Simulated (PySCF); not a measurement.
Nuclear quadrupole coupling in `O[Si]1(O[SiH3])SCOCS1`

C₂H₈O₃S₂Si₂.
Z-matrix (Å and degrees, GFN2-xTB geometry), rows numbered from 1:
```
O 
Si  1  1.6108
O   2  1.6024  1  109.35
Si  3  1.6410  2  149.01  1    14.05
S   2  2.1421  1  111.82  3   120.03
C   5  1.8461  2   96.28  1   173.04
O   6  1.3836  5  114.91  2   -60.68
C   7  1.3841  6  117.16  5    82.00
S   8  1.8452  7  114.84  6   -82.32
H   1  0.9540  2  120.78  3  -179.73
H   4  1.4566  3  107.76  2   -49.19
H   4  1.4614  3  100.71  2  -168.98
H   4  1.4603  3  106.61  2    72.56
H   6  1.0966  5  107.02  2    64.39
H   6  1.0897  5  105.10  2  -177.96
H   8  1.0895  7  106.91  6   161.51
H   8  1.0964  7  112.04  6    40.12
```

Field gradients from the PBE0/pcSseg-1 density (PySCF, non-relativistic), principal values in atomic units, ordered |Vxx| ≤ |Vyy| ≤ |Vzz|:

```csv
atom,Vxx,Vyy,Vzz
O1,-0.3622,-1.0911,1.4533
O3,-0.3997,-0.6631,1.0629
S5,0.2117,1.9973,-2.2090
O7,-0.2094,-1.7435,1.9530
S9,0.2253,2.0023,-2.2276
```

Question: Find the asymmetry η = (Vxx − Vyy)/Vzz and the couplings χ = eQV/h (234.96 MHz × Q in barn × V in au), with Q(17O) = −0.0256 b, Q(33S) = −0.0678 b.

Answer: 
```tsv
atom	environment	nucleus	η	χzz (MHz)	χxx (MHz)	χyy (MHz)
O1	silanol oxygen	17O	0.50	-8.74	2.18	6.56
O3	siloxane oxygen	17O	0.25	-6.39	2.40	3.99
S5	sulfur bonded to C and Si	33S	0.81	35.19	-3.37	-31.82
O7	cyclic ether oxygen	17O	0.79	-11.75	1.26	10.49
S9	sulfur bonded to C and Si	33S	0.80	35.49	-3.59	-31.90
```

Question: What is Vzz at O1 in SI units (1 au = 9.71736 × 10²¹ V/m²)?

Answer: 1.4533 au = 14.122 × 10²¹ V/m².

Question: And the gradient at the other heavy atoms, for which no coupling is worked out here?

Answer: 
```csv
atom,environment,Vzz (au),η
Si2,oxygen-bound silicon,0.088,0.82
Si4,oxygen-bound silicon,0.713,0.03
C6,sp3 carbon bound to oxygen,-0.361,0.85
C8,sp3 carbon bound to oxygen,-0.362,0.85
```

Were the hydrogens deuterons (Q(2H) = 0.00286 b), χzz would run from 108 kHz (H13 and H12) to 340 kHz (H10).

One conformer (not necessarily the lowest) at the GFN2-xTB geometry, without solvent, vibrations or thermal averaging. GFN2-xTB bond lengths can be off by several hundredths of an ångström, more for odd bonds, and the gradients follow them. These gradients aren't converged with respect to the basis.

The run behind these numbers computed NMR shieldings as well. The run took 38 s wall (with the writing of density and orbital grids) on one thread, AMD EPYC 9R45 (x86_64), shared host with 96 logical CPUs at a one-minute load of 56, and the process peaked at 1.0 GiB of memory.
